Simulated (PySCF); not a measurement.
Ds⁷¹⁺ (darmstadtium, charge +71) across methods

[Kr] 4d3, high-spin 4F determinant. All numbers are calculated (PySCF 2.14, scalar relativity by spin-free X2C-1e, in an uncontracted even-tempered set (17 s from 13 bohr⁻², ratio 2.5; 14 p from 17 bohr⁻², ratio 2.5; 8 d from 17 bohr⁻², ratio 2.5; 4 f from 70 bohr⁻², ratio 2.7; 3 g from 100 bohr⁻², ratio 2.7)).

| method | E (hartree) | mean ε 4p α (eV) | mean ε 4p β (eV) | mean ε 4d α (eV) | Σ⟨r²⟩ (bohr²) | ⟨S²⟩ |
| --- | --- | --- | --- | --- | --- | --- |
| PW91 | -40233.70 | -5884.3 | -5869.9 | -5277.7 | 0.9862 | 3.750 |
| PBE | -40231.38 | -5883.9 | -5869.3 | -5277.3 | 0.9862 | 3.750 |
| r2SCAN | -40228.67 | -5891.9 | -5873.7 | -5280.6 | 0.9869 | 3.750 |
| LDA | -40204.06 | -5882.5 | -5869.1 | -5275.9 | 0.9867 | 3.750 |
| PBE0 | -40229.10 | -5901.4 | -5881.7 | -5289.7 | 0.9864 | 3.750 |
| B3LYP | -40229.58 | -5897.8 | -5879.3 | -5287.3 | 0.9864 | 3.750 |

Estimate the same row for UHF.

E (hartree) = -40220.01904; mean ε 4p α (eV) = -5951.7; mean ε 4p β (eV) = -5916.3; mean ε 4d α (eV) = -5325.2; Σ⟨r²⟩ (bohr²) = 0.9869; ⟨S²⟩ = 3.750.

Spin-orbit coupling is strong in this species (close to jj coupling), so the high-spin LS determinant is a model state, not a physical level.

Time and hardware: 7 timed runs behind this took 1.3 to 14 s of wall time each (median 3.4 s), on one thread of Intel Xeon 6975P-C. The hosts were shared, so the times are rough. Work shared with other runs, such as the integrals, isn't counted.
